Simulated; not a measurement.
Calculated with an electronic-structure code (gas phase, PBE0-D4/def2-TZVP geometries, no zero-point term in ΔE). CBS: MP2 limit from def2 TZ/QZ plus the TZ coupled-cluster correction, frozen cores. Functionals use def2-TZVPP. B3LYP here is the variant with VWN-RPA as its local correlation; programs differ in this. HSE06 is defined as in plane-wave codes. For Ge outer-core shells are correlated without core-valence functions, which leaves a few kJ/mol of doubt a bond. Scalar relativity is left out up to krypton. Each species was taken in one conformer, which may not be the lowest.

Consider the ligand exchange at the Si–O bond: `C[SiH2][O][GeH3]` + `BN[SiH3]` → `BN([SiH3])[SiH2]C` + `[OH][GeH3]`.

`C[SiH2][O][GeH3]`:

```xyz
12

C    -0.213   -1.351   -1.783
Si   -0.529   -0.671   -0.084
O     0.449    0.620    0.161
Ge    0.688    1.741    1.515
H    -0.420   -0.598   -2.547
H    -0.854   -2.216   -1.973
H     0.827   -1.668   -1.887
H    -0.263   -1.714    0.951
H    -1.958   -0.261    0.055
H     1.770    2.722    1.051
H     1.145    0.936    2.744
H    -0.642    2.459    1.798
```

`BN[SiH3]`:

Cartesian coordinates in Å:
```
B 1.284 0.866 -0.177
N 0.158 0.389 0.502
Si -0.992 -0.787 -0.082
H 1.519 0.449 -1.275
H 1.991 1.678 0.347
H -0.006 0.765 1.426
H -1.034 -1.965 0.824
H -0.564 -1.195 -1.439
H -2.357 -0.199 -0.125
```

`BN([SiH3])[SiH2]C`:

Cartesian coordinates in Å:
```
B 1.494 0.027 -1.119
N 0.757 0.080 0.079
Si 1.180 1.160 1.388
Si -0.640 -0.981 0.235
C -2.029 -0.435 -0.875
H 1.159 -0.743 -1.980
H 2.443 0.741 -1.284
H 1.599 0.385 2.584
H 2.282 2.045 0.943
H -0.007 1.974 1.762
H -0.231 -2.374 -0.077
H -1.059 -0.911 1.663
H -2.339 0.585 -0.635
H -1.716 -0.462 -1.922
H -2.894 -1.092 -0.760
```

`[OH][GeH3]`:

Z-matrix (Å, degrees):
```
Ge
O 1 1.783
H 1 1.531 2 104.3
H 1 1.541 2 109.9 3 119.6
H 1 1.541 2 109.9 3 -119.6
H 2 0.959 1 112.7 3 180.0
```

| level | ΔE (kJ/mol) | difference from CCSD(T)/CBS |
| --- | --- | --- |
| LDA (SPW92) | 56.4 | -4.8 |
| PBE-D4 | 55.4 | -5.8 |
| revPBE-D4 | 51.6 | -9.6 |
| BLYP-D4 | 61.0 | -0.2 |
| r2SCAN-D4 | 63.0 | 1.8 |
| B97M-V | 66.2 | 5.0 |
| PBE0-D4 | 58.0 | -3.2 |
| B3LYP-D4 | 63.7 | 2.5 |
| r2SCANh-D4 | 63.2 | 2.0 |
| r2SCAN0-D4 | 63.6 | 2.4 |
| HSE06-D4 | 58.1 | -3.1 |
| BHLYP-D4 | 67.9 | 6.7 |
| CAM-B3LYP-D4 | 67.7 | 6.5 |
| ωB97X-V | 63.1 | 1.9 |
| ωB97M-V | 61.6 | 0.4 |
| B2PLYP | 68.5 | 7.3 |
| PBE-QIDH | 62.1 | 0.9 |
| PBE | 60.7 | -0.5 |
| revPBE | 63.0 | 1.8 |
| BLYP | 71.6 | 10.4 |
| r2SCAN | 64.5 | 3.3 |
| PBE0 | 62.7 | 1.5 |
| r2SCANh | 64.8 | 3.6 |
| r2SCAN0 | 65.3 | 4.1 |
| HSE06 | 62.5 | 1.3 |
| CAM-B3LYP | 72.6 | 11.4 |
| LC-ωPBE | 64.4 | 3.2 |
| RPA@PBE/def2-TZVPP | 61.4 | 0.2 |
| HF/def2-SVP | 78.7 | 17.5 |
| MP2/def2-SVP | 63.1 | 1.9 |
| CCSD/def2-SVP | 65.6 | 4.4 |
| CCSD(T)/def2-SVP | 63.3 | 2.1 |
| HF/def2-TZVPP | 81.4 | 20.2 |
| MP2/def2-TZVPP | 60.3 | -0.9 |
| CCSD/def2-TZVPP | 65.0 | 3.8 |
| CCSD(T)/def2-TZVPP | 61.9 | 0.7 |
| MP2/def2-QZVPP | 60.0 | -1.2 |
| SCS-MP2/def2-QZVPP | 64.2 | 3.0 |
| MP2/CBS(def2) | 59.6 | -1.6 |
| CCSD/CBS(def2) | 64.3 | 3.1 |
| CCSD(T)/CBS | 61.2 | 0 |

Largest T1 diagnostic among the species: 0.012.

In def2-TZVPP, CCSD(T) changes the Hartree–Fock value by −19.5 kJ/mol (the triples alone add −3.1 kJ/mol) and MP2 changes it by −21.1 kJ/mol. Leaving LDA and LC-ωPBE aside and taking each functional with its dispersion term where it has one, the values spread over 16.9 kJ/mol, from revPBE-D4 to B2PLYP. LDA lies −4.3 kJ/mol from PBE without D4. From BLYP to BHLYP (50 % exact exchange), in def2-TZVPP and without D4, ΔE moves by +3.2 kJ/mol.

CCSD(T)/CBS has its own doubt, a few kJ/mol and more with outer-core shells, so smaller differences from it don't rank the levels.

Wall times of runs on species here (6 to 15 atoms): LC-wPBE/def2-TZVPP single point (3 runs), 0.4 to 4.3 s each on 2 to 4 threads, plus one NVIDIA H100 GPU for one of the runs; PBE-D4/def2-TZVPP single point (4 runs), 0.4 to 3.4 s each on 2 to 4 threads, plus one NVIDIA H100 GPU for one of the runs; B3LYP-D4/def2-TZVPP single point (4 runs), 0.55 to 5.5 s each on 2 to 4 threads, plus one NVIDIA H100 GPU for one of the runs; wB97X-V/def2-TZVPP single point (4 runs), 1 to 9 s each on 2 to 4 threads, plus one NVIDIA H100 GPU for one of the runs; MP2/def2-QZVPP single point (3 runs), 3.6 to 26 s each on 2 to 4 threads, plus one NVIDIA H100 GPU for one of the runs; PBE0-D4/def2-TZVP vibrational analysis (4 runs), 11 s to 2.5 min each on 2 to 4 threads, plus one NVIDIA H100 GPU for one of the runs. They ran on various AMD EPYC, Arm Neoverse and Intel Xeon processors. The hosts and some GPUs were shared, and the program was a development build.
